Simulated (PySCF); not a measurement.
Start geometry of ZrCp2Cl2, `[Cl][Zr+2]12345678([Cl])(<-[cH]9[cH]->1[cH]->2[cH-]->3[cH]->49)<-[cH]1[cH]->5[cH]->6[cH-]->7[cH]->81` from GFN2-xTB (Å):
```
atom  x, y, z in Å
Zr1    0.755   -0.078    0.013
C2    -1.335    0.174    1.442
C3    -0.464    1.175    1.841
C4     0.820    0.535    2.421
C5     0.500   -0.882    2.309
C6    -0.753   -1.064    1.705
H7    -2.306    0.356    1.121
H8    -0.541    2.268    1.869
H9     1.547    1.030    2.985
H10    1.140   -1.637    2.790
H11   -1.260   -2.048    1.632
C12   -1.155   -0.616   -1.509
C13   -0.074   -1.133   -2.105
C14    0.798   -0.082   -2.443
C15    0.165    1.085   -2.162
C16   -1.067    0.837   -1.553
H17   -2.054   -1.147   -1.268
H18    0.171   -2.196   -2.249
H19    1.790   -0.203   -2.976
H20    0.442    2.133   -2.413
H21   -1.905    1.503   -1.382
Cl22   2.318    1.630   -0.014
Cl23   2.325   -1.651   -0.075
```

Q: What comes out of this run: PBE0-D3(BJ)/def2-SVP geometry optimisation, gas phase, def2 core potentials past Kr (PySCF)?

A: 
```
atom  x, y, z in Å
Zr1    0.6810   -0.0345   -0.0011
C2    -1.3368    0.2296    1.4704
C3    -0.4124    1.2163    1.8785
C4     0.7017    0.5562    2.4630
C5     0.4722   -0.8304    2.3965
C6    -0.7783   -1.0409    1.7587
H7    -2.3079    0.4124    1.0140
H8    -0.5303    2.2941    1.7714
H9     1.5947    1.0416    2.8518
H10    1.1573   -1.6087    2.7253
H11   -1.2381   -2.0081    1.5571
C12   -1.2051   -0.6098   -1.5344
C13   -0.0575   -1.1840   -2.1211
C14    0.8047   -0.1335   -2.5214
C15    0.1736    1.0927   -2.2101
C16   -1.0589    0.8059   -1.5832
H17   -2.0600   -1.1542   -1.1355
H18    0.1519   -2.2479   -2.2135
H19    1.7914   -0.2507   -2.9665
H20    0.5899    2.0838   -2.3780
H21   -1.7817    1.5412   -1.2319
Cl22   2.3128    1.7415   -0.0075
Cl23   2.1932   -1.9228   -0.0041
```

The energy falls by 155.4 kJ/mol over 14 energy and gradient evaluations, the largest force component goes from 0.1169 to 1.8e-04 Eh/bohr, and the atoms move by 0.109 Å rms after alignment. The bond that changes most is Zr1–Cl23 (ends: zirconium bonded to 10 C and 2 Cl; chlorine bonded to Zr), which lengthens by 0.195 Å. Bonds longer at the end by more than 0.005 Å: 17 of 32; shorter: 13. Among the angles that change most is Zr1–C4–H9, from 131.1° to 117.3°. Among the dihedrals that turn most is H9–C4–C5–C6, from 165° to -177°. Rotational constants go from 724.3, 615.7, 551.2 to 692.6, 569.5, 549.1 MHz. The orientation of the end geometry is arbitrary; only internal coordinates are fixed.

The run used 257 basis functions and 97 SCF cycles in all. On an Intel Xeon 6975P-C with 2 threads (shared host), this took 5.9 min wall, 13 min CPU and 1.8 GiB of memory at its peak.

PBE0-D3(BJ)/def2-SVP frequencies: not computed here.
